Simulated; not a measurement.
Energy profile

The step: C₂H₇FSi (C[SiH](C)F) → C₂H₆Si (C[Si]C) + HF; bonds formed: F2–H3; bonds broken: Si1–F2, Si1–H3 (atoms numbered as in the saddle structure below).

```
11
angstrom
Si 0.7861 -0.1783 -0.2202
F 0.3611 0.4304 -2.1213
H 1.3631 0.0548 -1.8095
C 0.2477 1.3270 0.7613
C -0.5763 -1.4381 0.0564
H 0.3200 1.1021 1.8317
H 0.8735 2.1973 0.5591
H -0.7960 1.5785 0.5476
H -0.5774 -1.7451 1.1083
H -0.4469 -2.3316 -0.5554
H -1.5549 -0.9970 -0.1580
```

Electronic energies by CCSD(T) at an estimated basis limit (MP2 extrapolated from triple and quadruple zeta, plus CCSD(T) − MP2 in triple zeta), on PBE0-D4/def2-TZVP structures; C2H7FSi, closed shell; no counterpoise correction. Program: an electronic-structure code. Basis: def2-TZVPP and def2-QZVPP. Cores are frozen in the correlated methods. Extrapolation: Hartree–Fock as exp(−7.88 √X), correlation as X^−2.97.

Question: Give the profile in kJ/mol, counted from the start structure. (An estimate is asked for; the value comes from the calculation.)

Answer: The calculation gives:
```json
{"point": "start structure", "kJ/mol": "0.0"}
{"point": "saddle", "kJ/mol": "394.4"}
{"point": "end structure", "kJ/mol": "347.8"}
{"point": "separated: C2H6Si (linked as [CH3][Si][CH3]; Si1, C4, C5, H6, H7, H8, H9, H10, H11; singlet) + HF (F2, H3; singlet)", "kJ/mol": "375.2"}
```

No T1 diagnostic of these runs exceeds 0.014. The restricted Hartree–Fock reference is unstable towards an unrestricted one at one or more of these structures.

Losses and insertions of silylenes and their heavier kin drive the gas-phase chemistry of silicon and germanium vapour deposition.

For scale, one of the runs: CCSD(T)/def2-TZVPP, 233 basis functions, launched by `dft run in.yaml --threads 4 --pin off --events-out ev --progress --plain --max-ram 9574MiB`. The run took 98 s on 4 CPU threads of an Arm Neoverse V1 (shared host), with 4.2 GiB of host memory at its peak.
